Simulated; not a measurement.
Program: an electronic-structure code.

The input (input.yaml):

```yaml
crystal:
  lattice:
    - [10.86, 0.0, 0.0]
    - [0.0, 10.86, 0.0]
    - [0.0, 0.0, 10.86]
  atoms:
    - { symbol: Si, position: [0.49985764, 0.00024634, -0.00050068] }
    - { symbol: Si, position: [0.62472783, 0.12551363, 0.12474048] }
    - { symbol: Si, position: [0.75057988, 0.24949946, 0.0004023] }
    - { symbol: Si, position: [0.87681577, 0.37642066, 0.12669179] }
    - { symbol: Si, position: [0.75056139, 0.00117931, 0.24872555] }
    - { symbol: Si, position: [0.87686978, 0.1274433, 0.37563379] }
    - { symbol: Si, position: [-0.00105296, 0.0011544, 0.00035837] }
    - { symbol: Si, position: [0.12581345, 0.12739313, 0.12665894] }
    - { symbol: Si, position: [0.24950352, 0.25050863, -0.00062034] }
    - { symbol: Si, position: [0.37267094, 0.37415633, 0.12665943] }
    - { symbol: Si, position: [0.49892987, 0.50115471, 0.00048391] }
    - { symbol: Si, position: [0.62475361, 0.62522682, 0.12479045] }
    - { symbol: Si, position: [0.74964571, 0.75042668, -0.00052899] }
    - { symbol: Si, position: [0.87490509, 0.87535059, 0.12470611] }
    - { symbol: Si, position: [0.24950899, 0.0002029, 0.24984904] }
    - { symbol: Si, position: [0.37263959, 0.12744236, 0.37355526] }
    - { symbol: Si, position: [0.49991052, 0.25056197, 0.24988429] }
    - { symbol: Si, position: [0.62474782, 0.37536961, 0.37462145] }
    - { symbol: Si, position: [0.7495951, 0.500093, 0.2498598] }
    - { symbol: Si, position: [0.87681182, 0.62331036, 0.3735154] }
    - { symbol: Si, position: [0.49894653, 0.00123092, 0.50039385] }
    - { symbol: Si, position: [0.62478748, 0.12553462, 0.62445087] }
    - { symbol: Si, position: [0.74966707, 0.25063292, 0.49932298] }
    - { symbol: Si, position: [0.87685946, 0.37433567, 0.62251251] }
    - { symbol: Si, position: [0.74963081, 0.0001717, 0.74966677] }
    - { symbol: Si, position: [0.8748795, 0.12546627, 0.87452726] }
    - { symbol: Si, position: [-7.305e-05, 0.50006377, -0.00061777] }
    - { symbol: Si, position: [0.12355219, 0.6232398, 0.12664188] }
    - { symbol: Si, position: [0.25057492, 0.7494996, 0.00049726] }
    - { symbol: Si, position: [0.37462362, 0.87536788, 0.12476814] }
    - { symbol: Si, position: [0.00297124, 0.25355712, 0.2527408] }
    - { symbol: Si, position: [0.24669076, 0.49728932, 0.25262005] }
    - { symbol: Si, position: [0.37267602, 0.6232211, 0.3757446] }
    - { symbol: Si, position: [0.49890284, 0.74952571, 0.24880897] }
    - { symbol: Si, position: [0.62477028, 0.87536475, 0.37463558] }
    - { symbol: Si, position: [2.886e-05, 0.00021679, 0.49933141] }
    - { symbol: Si, position: [0.12372003, 0.12751496, 0.62240776] }
    - { symbol: Si, position: [0.2464282, 0.25378765, 0.49617348] }
    - { symbol: Si, position: [0.37260644, 0.37644887, 0.62247698] }
    - { symbol: Si, position: [0.49995268, 0.50013265, 0.49942901] }
    - { symbol: Si, position: [0.62475573, 0.62526481, 0.62449864] }
    - { symbol: Si, position: [0.75060785, 0.74952011, 0.50041059] }
    - { symbol: Si, position: [0.87493516, 0.87534878, 0.62442709] }
    - { symbol: Si, position: [0.25054577, 0.00120909, 0.74870377] }
    - { symbol: Si, position: [0.37463529, 0.12544943, 0.87453247] }
    - { symbol: Si, position: [0.49886896, 0.24956783, 0.74869435] }
    - { symbol: Si, position: [0.62472401, 0.37532936, 0.87461026] }
    - { symbol: Si, position: [0.75054357, 0.5011343, 0.74874053] }
    - { symbol: Si, position: [0.87485312, 0.62518213, 0.87453667] }
    - { symbol: Si, position: [-1.7e-07, 0.75051916, 0.24983515] }
    - { symbol: Si, position: [0.12479577, 0.87533505, 0.37459103] }
    - { symbol: Si, position: [0.00290656, 0.49738918, 0.49651287] }
    - { symbol: Si, position: [0.12592371, 0.62336619, 0.62257506] }
    - { symbol: Si, position: [0.24961335, 0.75057939, 0.49937266] }
    - { symbol: Si, position: [0.37468253, 0.87540716, 0.62448975] }
    - { symbol: Si, position: [4.78e-06, 0.25057801, 0.74966429] }
    - { symbol: Si, position: [0.12473001, 0.37529866, 0.87458429] }
    - { symbol: Si, position: [0.24951592, 0.50009976, 0.74980528] }
    - { symbol: Si, position: [0.37459786, 0.62518586, 0.87467612] }
    - { symbol: Si, position: [0.49983685, 0.75043616, 0.74976337] }
    - { symbol: Si, position: [0.62473757, 0.87534612, 0.87463668] }
    - { symbol: Si, position: [-0.00104983, 0.74947627, 0.7487243] }
    - { symbol: Si, position: [0.12476078, 0.87530282, 0.87456966] }
magnetization:
  spin_polarized: true
total_charge: 1
basis:
  ecutwfc: 420.0
kpoints:
  mp_grid: { grid: [1, 1, 1] }
hamiltonian:
  xc: pbe
  pseudopotentials: { kind: paw, paw: { folder: soft_1 } }
scf:
  occupations: { method: fermi_dirac, width: 0.05 }
  lower_state_search: "off"
  max_iter: 51
neb:
  images: 3
  f_tol: 0.2
  max_iterations: 8
  order_check: false
  final_atoms:
    - { symbol: Si, position: [0.5000005, -5.0e-07, -5.0e-07] }
    - { symbol: Si, position: [0.62488126, 0.1248815, 0.1248815] }
    - { symbol: Si, position: [0.7501102, 0.25010882, -4.158e-05] }
    - { symbol: Si, position: [0.8752144, 0.37520532, 0.12473735] }
    - { symbol: Si, position: [0.7501102, -4.158e-05, 0.25010882] }
    - { symbol: Si, position: [0.8752144, 0.12473735, 0.37520532] }
    - { symbol: Si, position: [3.41e-06, -2.81e-06, -2.81e-06] }
    - { symbol: Si, position: [0.12580565, 0.12583776, 0.12583776] }
    - { symbol: Si, position: [0.24989377, 0.25010623, 4.456e-05] }
    - { symbol: Si, position: [0.37416224, 0.37419435, 0.12583776] }
    - { symbol: Si, position: [0.50000281, 0.49999659, -2.81e-06] }
    - { symbol: Si, position: [0.62583917, 0.62580673, 0.12584207] }
    - { symbol: Si, position: [0.75010701, 0.74989299, 4.675e-05] }
    - { symbol: Si, position: [0.87419327, 0.87416083, 0.12584207] }
    - { symbol: Si, position: [0.24989377, 4.456e-05, 0.25010623] }
    - { symbol: Si, position: [0.37416224, 0.12583776, 0.37419435] }
    - { symbol: Si, position: [0.49995544, 0.25010623, 0.25010623] }
    - { symbol: Si, position: [0.62473297, 0.37520612, 0.37520612] }
    - { symbol: Si, position: [0.75197031, 0.49878836, 0.2519678] }
    - { symbol: Si, position: [0.87740961, 0.62259039, 0.37742177] }
    - { symbol: Si, position: [0.50000281, -2.81e-06, 0.49999659] }
    - { symbol: Si, position: [0.62583917, 0.12584207, 0.62580673] }
    - { symbol: Si, position: [0.75197031, 0.2519678, 0.49878836] }
    - { symbol: Si, position: [0.87740961, 0.37742177, 0.62259039] }
    - { symbol: Si, position: [0.75010701, 4.675e-05, 0.74989299] }
    - { symbol: Si, position: [0.87419327, 0.12584207, 0.87416083] }
    - { symbol: Si, position: [1.37e-06, 0.49999863, 4.8e-07] }
    - { symbol: Si, position: [0.12479468, 0.6247856, 0.12473735] }
    - { symbol: Si, position: [0.24989118, 0.7498898, -4.158e-05] }
    - { symbol: Si, position: [0.3751185, 0.87511874, 0.1248815] }
    - { symbol: Si, position: [-0.00119368, 0.25196549, 0.25196549] }
    - { symbol: Si, position: [0.24803451, 0.50119368, 0.25196549] }
    - { symbol: Si, position: [0.37526265, 0.6247856, 0.37520532] }
    - { symbol: Si, position: [0.50004158, 0.7498898, 0.25010882] }
    - { symbol: Si, position: [0.62583998, 0.87416002, 0.37419153] }
    - { symbol: Si, position: [1.37e-06, 4.8e-07, 0.49999863] }
    - { symbol: Si, position: [0.12479468, 0.12473735, 0.6247856] }
    - { symbol: Si, position: [0.24803451, 0.25196549, 0.50119368] }
    - { symbol: Si, position: [0.37526265, 0.37520532, 0.6247856] }
    - { symbol: Si, position: [0.49999952, 0.49999863, 0.49999863] }
    - { symbol: Si, position: [0.624729, 0.62479363, 0.62479363] }
    - { symbol: Si, position: [0.75196293, 0.74803707, 0.50121279] }
    - { symbol: Si, position: [0.87520637, 0.875271, 0.62479363] }
    - { symbol: Si, position: [0.24989118, -4.158e-05, 0.7498898] }
    - { symbol: Si, position: [0.3751185, 0.1248815, 0.87511874] }
    - { symbol: Si, position: [0.50004158, 0.25010882, 0.7498898] }
    - { symbol: Si, position: [0.62583998, 0.37419153, 0.87416002] }
    - { symbol: Si, position: [0.75196293, 0.50121279, 0.74803707] }
    - { symbol: Si, position: [0.87520637, 0.62479363, 0.875271] }
    - { symbol: Si, position: [0.00121164, 0.74802969, 0.2519678] }
    - { symbol: Si, position: [0.12479388, 0.87526703, 0.37520612] }
    - { symbol: Si, position: [0.12257368, 0.37742632, 0.37742632] }
    - { symbol: Si, position: [0.12257823, 0.62259039, 0.62259039] }
    - { symbol: Si, position: [0.2480322, 0.74802969, 0.49878836] }
    - { symbol: Si, position: [0.37415793, 0.87416083, 0.62580673] }
    - { symbol: Si, position: [0.00121164, 0.2519678, 0.74802969] }
    - { symbol: Si, position: [0.12479388, 0.37520612, 0.87526703] }
    - { symbol: Si, position: [0.2480322, 0.49878836, 0.74802969] }
    - { symbol: Si, position: [0.37415793, 0.62580673, 0.87416083] }
    - { symbol: Si, position: [0.49995325, 0.74989299, 0.74989299] }
    - { symbol: Si, position: [0.62488069, 0.87511931, 0.87511931] }
    - { symbol: Si, position: [-0.00121279, 0.74803707, 0.74803707] }
    - { symbol: Si, position: [0.12580847, 0.87416002, 0.87416002] }
  optimiser: quickmin
```

Launched with:

```bash
$ dft run input.yaml --threads 4 --pin off --max-ram 10240MiB --backend cpu --events-out ev --progress --plain --runs-dir out
```

Task: What happens when this is run?

Result: The input was rejected before any iteration.

```
Error: YAML parse error: error: line 153 column 14: unknown variant `quickmin`, expected one of quadratic_models, fire, lbfgs
   --> <input>:153:14
    |
151 |     - { symbol: Si, position: [-0.00121279, 0.74803707, 0.74803707] }
152 |     - { symbol: Si, position: [0.12580847, 0.87416002, 0.87416002] }
153 |   optimiser: quickmin
    |              ^ unknown variant `quickmin`, expected one of quadratic_models, fire, lbfgs
154 | checkpoint: { write: ck, compress: false, write_wavefunctions: false, write_ev…
```

Timing: the PBE path search behind this (63 atoms in its input) lasted 0.03 s of wall time on 4 threads of AMD EPYC 7B13 (Zen 3). The host was shared, so the time is rough. The program was a development build.
